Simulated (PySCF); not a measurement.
F₄Te, charge +1, doublet, at a GFN2-xTB geometry (a state made from the parent by changing its charge; the spin is typed, not shown lowest) (core potentials on Te); PySCF with PBE0/def2-SVP.

This input is right and runs as meant.

Here is a job for PySCF.
```python
from pyscf import gto, scf, dft

mol = gto.Mole()
mol.atom = '''
Te
F  1 1.984068
F  1 1.856566 2 86.318235
F  1 1.984068 3 86.318235 2 171.249565
F  1 1.856566 3 99.705795 2 85.624783
'''
mol.basis = 'def2-svp'
mol.ecp = {'Te': 'def2-svp'}
mol.charge = 1
mol.spin = 1
mol.verbose = 3
mol.build()

mf = dft.UKS(mol)
mf.xc = 'pbe0'
mf.kernel()
mf.analyze()
```

It converges to -666.23921 Eh.

Edit:
```diff
 mol.charge = 1
-mol.spin = 1
+mol.spin = 3
 mol.build()
```

Question: What happens when this is run?

Answer: The spin was typed as 3, another state of the same parity. The run ends without an error, but with the wrong result: -665.99880 Eh against -666.23921 Eh for the correct input (150.9 kcal/mol). Signs: electrons (alpha, beta) 31, 28 in place of 30, 29; <S^2> 3.76 in place of 0.77.

Edit:
```diff
 mf = dft.UKS(mol)
-mf.xc = 'pbe0'
+mf.xc = 'peb0'
 mf.kernel()
```

Question: Predict the outcome of the edited job.

Answer: The functional is misspelt as peb0. The run stops with an error: `KeyError: "LibXCFunctional: name 'PEB0' not found."`.

Edit:
```diff
 mf.xc = 'pbe0'
+mf.max_cycle = 2
 mf.kernel()
```

Question: What happens when this is run?

Answer: max_cycle is too small for the SCF. The run doesn't converge: `SCF not converged.`.

Edit:
```diff
 mol.charge = 1
-mol.spin = 1
+mol.spin = 2
 mol.build()
```

Question: Predict the outcome of the edited job.

Answer: spin was given the multiplicity 2S+1, but PySCF reads 2S. The run stops with an error: `RuntimeError: Electron number 59 and spin 2 are not consistent`.
